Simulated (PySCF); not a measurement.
Electrostatic solvation of a mixed set.

Computed with PySCF at PBE0/pcSseg-1, non-relativistic, each on one gas-phase PBE0-D3(BJ)/def2-SVP geometry that isn't relaxed in the solvent. The solvent is an IEF-PCM continuum (cavity from Bondi-type radii × 1.2). Specific hydrogen bonds and non-electrostatic terms are outside this model.

**Question.** Order them by E(solvent) − E(gas) in chloroform (ε = 4.711), most negative first (kcal/mol).
A. `[CH3:1][CH2:2][C@H:3]([CH3:4])[N:5]1[CH2:6][CH2:7]1` with C1–C2–C3–C4 -63°, C2–C3–N5–C6 -83°
B. `[SiH3:1][S:2][C@H:3]1[CH2:4][CH2:5][SiH2:6]1` with Si1–S2–C3–C4 -79°, S2–C3–C4–C5 159°, C3–C4–C5–Si6 -25°, C4–C5–Si6–C3 20°, S2–C3–Si6–C5 -146°
C. `[NH2:1][CH:2]1[CH2:3][CH2:4][CH2:5][CH2:6][CH2:7]1` with H–N1–C2–C3 64° and 180°, N1–C2–C3–C4 179°, C2–C3–C4–C5 55°, C3–C4–C5–C6 -55°, C4–C5–C6–C7 55° (cyclohexylamine)

**Answer.** C (-2.9), A (-2.2), B (-1.8).

```
                SMILES  charge  ΔE (kcal/mol)  polarisation term (kcal/mol)  HOMO shift (eV)  dipole gas (D)  dipole solvent (D)  atoms
             NC1CCCCC1       0           -2.9                          -3.1            -0.05            1.31                1.59     20
       CC[C@H](C)N1CC1       0           -2.2                          -2.4            -0.06            1.09                1.45     20
[SiH3]S[C@H]1CC[SiH2]1       0           -1.8                          -2.0            -0.05            1.92                2.38     16
```

The polarisation term is half the interaction of the solute with the induced surface charges.

Time and hardware: 6 timed runs behind this (PBE0/pcSseg-1 NMR shielding; inputs of 16 to 20 atoms) took 21 to 43 s of wall time each (median 27 s), on one thread of Arm Neoverse V1 (where recorded). Some hosts were shared, so the times are rough.
